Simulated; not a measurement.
Reactions of CH3ClMg (`[CH3][Mg][Cl]`).

Isolated molecules relaxed with PBE0-D4/def2-TZVP; ΔE leaves out vibrations. CCSD(T)/CBS is the MP2 limit (def2-TZVPP, def2-QZVPP) plus CCSD(T) − MP2 in def2-TZVPP, frozen cores. This one scheme is used for every species. DFT in def2-TZVPP. No spin–orbit coupling; open shells (•) take unrestricted orbitals. Elements past krypton have def2 core potentials. For Ga, Mg, Sn outer-core shells are correlated without core-valence functions, which leaves a few kJ/mol of doubt a bond. Scalar relativity is left out up to krypton. Each species was taken in one conformer, which may not be the lowest. Close contacts that the SMILES don't draw, and that count in the energies: S···Al 2.50 Å in `[CH3][AlH][CH2]S`.

```
                                                                                       reaction  r2SCAN-D4 (kJ/mol)  B2PLYP (kJ/mol)  HF/CBS(def2) (kJ/mol)  CCSD(T)/CBS(def2) (kJ/mol)
                                                   `[CH3][Mg][Cl]` + H–F → `[CH3][Mg][F]` + HCl                  22               18                     31                          24
                                                   `[CH3][Mg][Cl]` + H₂S → `[SH][Mg][Cl]` + CH₄                -150             -145                   -160                        -143
                            `[CH3][Mg][Cl]` + `BN(C)[SiH2]Cl` → `[Cl][Mg][Cl]` + `BN(C)[SiH2]C`                -104             -100                   -118                         -99
                        `[CH3][Mg][Cl]` + `[Cl][GaH][Cl]` → `[CH3][MgH]` + `[Cl][Ga]([Cl])[Cl]`                 108              107                    111                         110
                                                  `[CH3][Mg][Cl]` + H₂O → `[CH3][Mg][OH]` + HCl                  87               82                     99                          84
                          `[CH3][Mg][Cl]` + `C[N](C)[GaH2]` → `[CH3][Mg][N](C)C` + `[Cl][GaH2]`                  92               89                     87                          92
`[CH3][Mg][Cl]` + `[NH2][Sn][N]([SiH3])[SiH3]` → `[SiH3][N]([SiH3])[Mg][Cl]` + `[CH3][Sn][NH2]`                 -18              -18                    -37                         -17
                     `[CH3][Mg][Cl]` + `[CH3][AlH][CH2]S` → `[SH][Mg][Cl]` + `C[CH2][AlH][CH3]`                -109             -115                   -145                        -112
                                              `[CH3][Mg][Cl]` → `[CH2]` (triplet) + `[MgH][Cl]`                 445              460                    310                         472
                                                       `[CH3][Mg][Cl]` → `[CH3]`• + `[Mg][Cl]`•                 251              265                    151                         293
```

Largest T1 diagnostic: 0.016, for `[CH3][Sn][NH2]`.

Wall-clock times of runs on species here (2 to 15 atoms): PBE0-D4/def2-TZVPP single point (27 runs), 0.15 to 7.5 s each on 2 to 4 threads, plus one NVIDIA H100 GPU for one of the runs; r2SCAN-D4/def2-TZVPP single point (27 runs), 0.45 to 8.5 s each on 2 to 4 threads, plus one NVIDIA H100 GPU for one of the runs; CCSD(T)/def2-TZVPP single point (27 runs), 0.25 s to 13 min each on 2 to 4 threads, plus one NVIDIA H100 GPU for one of the runs; CCSD(T)/def2-QZVPP single point (14 runs), 0.75 s to 1.7 min each on 2 to 4 threads; PBE0-D4/def2-TZVP vibrational analysis (26 runs), 0.8 s to 3.7 min each on 2 to 4 threads; MP2/def2-QZVPP single point (12 runs), 2.6 to 34 s each on 2 to 4 threads, plus one NVIDIA H100 GPU for one of the runs. They ran on various AMD EPYC, Arm Neoverse and Intel Xeon processors (where recorded). Some hosts and some GPUs were shared, and the program was a development build.
